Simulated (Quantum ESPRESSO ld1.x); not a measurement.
Species: Th3+. Configuration: [Xe] 4f14 5d10 5f1 6p6 7s2 (not the ground configuration). Method: Dirac Kohn-Sham, relativistic LDA (MacDonald-Vosko exchange, VWN5 correlation), spin-unpolarised, spherical densities, point nucleus; open shells fill j = l - 1/2 first; computed with ld1.x of Quantum ESPRESSO 7.5.

Normalised radial functions P(r) = r R(r) (large component), r in bohr:

r,6p3/2,5f5/2,6d3/2
0.002633,0.0067,0.0000,0.0002
0.003596,0.0116,0.0000,0.0004
0.004913,0.0197,0.0000,0.0008
0.006659,0.0322,0.0000,0.0017
0.009097,0.0518,0.0001,0.0035
0.01243,0.0795,0.0003,0.0073
0.01698,0.1144,0.0007,0.0150
0.0232,0.1494,0.0022,0.0295
0.03144,0.1667,0.0059,0.0541
0.04295,0.1393,0.0155,0.0926
0.05867,0.0410,0.0385,0.1397
0.08015,-0.1131,0.0870,0.1726
0.1086,-0.2246,0.1711,0.1492
0.1484,-0.1569,0.2930,0.0308
0.2027,0.1145,0.4060,-0.1495
0.277,0.3224,0.4123,-0.2445
0.3784,0.1344,0.2178,-0.1044
0.5128,-0.3135,-0.1581,0.1994
0.7006,-0.4635,-0.5894,0.3849
0.9571,0.0134,-0.8607,0.1892
1.308,0.6715,-0.8638,-0.2901
1.786,0.8782,-0.6497,-0.6844
2.421,0.5925,-0.3699,-0.7207
3.307,0.2202,-0.1461,-0.4604
4.519,0.0412,-0.0358,-0.1720
6.173,0.0032,-0.0044,-0.0323
8.433,0.0001,-0.0002,-0.0025

6p3/2: eigenvalue -48.469 eV, 4 radial nodes at r = 0.0642, 0.180, 0.416, 0.951 bohr, <r> = 1.85 bohr, 90 % of the charge inside 2.63 bohr. 5f5/2: eigenvalue -32.805 eV, 1 radial node at r = 0.457 bohr, <r> = 1.42 bohr, 90 % of the charge inside 2.22 bohr. 6d3/2 (empty): eigenvalue -27.421 eV, 3 radial nodes at r = 0.157, 0.423, 1.09 bohr, <r> = 2.40 bohr, 90 % of the charge inside 3.48 bohr.

Cost: the run behind this took 0.86 s (wall time) on one thread (processor not recorded).
